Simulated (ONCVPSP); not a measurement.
**Cutoff test, Be, ONCV**

Be (Z = 4), optimised norm-conserving Vanderbilt (ONCV), made with ONCVPSP 4.0.1 (PBEsol, scalar-relativistic). Core [He], reference 2s2. Waves: 2s: rc 1.95 bohr, ncon 4, nbas 9, qcut 3.2 1/bohr, 2 projectors, debl 2.3 Ha; p scattering state at 0.1 Ha: rc 2.00 bohr, ncon 4, nbas 9, qcut 4.1 1/bohr, 1 projector. Local part: polynomial inside 1.35 bohr (lpopt 5, dvloc0 -1 Ha). Core correction: polynomial model core, fcfact 0.6.

In the p channel the program set the typed energies aside and used 0.050 Ha.

**Question.** For each optimised wave give the share of its norm inside rc, the residual kinetic energy above qcut (Ha) and the cutoffs (Ha) for errors of 10, 1, 0.1 and 0.01 mHa per electron.

**Answer.**

```json
{"wave": "2s", "norm inside rc": "0.314", "residual KE": "7.0e-04", "10 mHa": "1.7", "1 mHa": "4.8", "0.1 mHa": "29.0", "0.01 mHa": "60.1"}
{"wave": "s projector 2", "norm inside rc": "0.142", "residual KE": "3.1e-02", "10 mHa": "6.1", "1 mHa": "16.7", "0.1 mHa": "68.3", "0.01 mHa": "80.4"}
{"wave": "p projector 1", "norm inside rc": "0.058", "residual KE": "6.9e-05", "10 mHa": "2.2", "1 mHa": "5.2", "0.1 mHa": "7.9", "0.01 mHa": "38.8"}
```

The occupied waves need 4.8 Ha and 29 Ha for 1 and 0.1 mHa. The cutoffs count occupied waves only; projector 2 of the s channel, the hardest unoccupied one, needs 17 Ha at the loose tolerance.

The ONCVPSP run behind this took 3.3 s (wall time) on one thread (processor not recorded).
